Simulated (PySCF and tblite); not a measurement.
Values are calculated unless marked as measured or tabulated.
System: C₅H₄OS, numbered as in [O:1]=[CH:2][c:3]1[cH:4][cH:5][s:6][cH:7]1.

The path came from a restrained scan, a climbing-image band and a saddle search at GFN2-xTB; energies are PBE0/pcSseg-1 + D3(BJ)//GFN2-xTB, thermal terms GFN2-xTB. Rate constants are transition-state-theory values, counting equivalent paths, without tunnelling. Run with tblite and PySCF.

Q: How high is the barrier to the rotation about the C3–C2 bond (torsion C4–C3–C2–O1 from 180° to 360°, rising), through which structure does it pass, and what rate follows at 298 K?

A: The electronic barrier is 9.2 kcal/mol and ΔG‡(298 K) 9.2 kcal/mol, over a C1 saddle with an imaginary mode of 155i cm⁻¹ (GFN2-xTB). With 2 equivalent paths, k is 2.4×10⁶ s⁻¹, a mean lifetime of the start of 410 ns against this motion. The end lies 0.8 kcal/mol below the start in free energy.

Run time: the calculation behind this (11 atoms in its input) took 41 s (wall time) on one thread of Intel Xeon 6975P-C, with a peak memory of 0.72 GiB. The host was shared with other jobs.
